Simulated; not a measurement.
Correlation energies from several functionals, in hartree. Species: Po+ [Hg] 6p3; Li [He] 2s1; Cs [Xe] 6s1; Eu+ [Xe] 4f7 6s1; Sr [Kr] 5s2. All-electron calculation, non-relativistic Kohn-Sham, exchange-only B88, spin-polarised, spherical densities, point nucleus. Program: a radial shooting solver on a logarithmic mesh with Libxc functionals. Every spin shell is full or empty, so the densities are truly spherical. Functionals are evaluated on that one density, not self-consistently.

\begin{tabular}{lrrrrr}
functional & Po+ & Li & Cs & Eu+ & Sr \\ \hline
PW92 & -8.6961 & -0.15059 & -5.2559 & -6.1333 & -3.4394 \\
PZ & -8.7024 & -0.14996 & -5.2566 & -6.1260 & -3.4378 \\
Wigner & -4.4272 & -0.10412 & -2.9006 & -3.2307 & -1.9964 \\
Chachiyo & -8.6016 & -0.14743 & -5.1886 & -6.0508 & -3.3907 \\
P86 & -5.7625 & -0.052066 & -3.3542 & -3.9516 & -2.1103 \\
AM05 & -8.2036 & -0.13148 & -4.9023 & -5.7451 & -3.1789 \\
TPSS & -5.1237 & -0.048994 & -2.9539 & -3.4971 & -1.8509 \\
SCAN & -5.1575 & -0.045870 & -2.9510 & -3.5381 & -1.8548 \\
\end{tabular}

Run times: 5 timed runs behind this took 0.13 to 0.44 s of wall time each (median 0.36 s), on one thread (processor not recorded).
